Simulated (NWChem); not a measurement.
```tsv
	SMILES	formula	geometry optimised at
A	[Ag][I]	AgI	PBE0/def2-SVP
B	[O]=[Ti]([F])[F]	TiOF2	PBE0/def2-SVP
C	II	I2	PBE0/def2-SVP
D	[O]=[Hf]([F])[F]	HfOF2	PBE0/def2-SVP
```

Task: Rank by static isotropic polarisability, lowest first, as NWChem gives it at CAM-B3LYP/def2-SVPD; def2 core potentials past Kr.

Result: B (30.4 bohr³), D (35.7 bohr³), A (65.3 bohr³), C (70.6 bohr³)
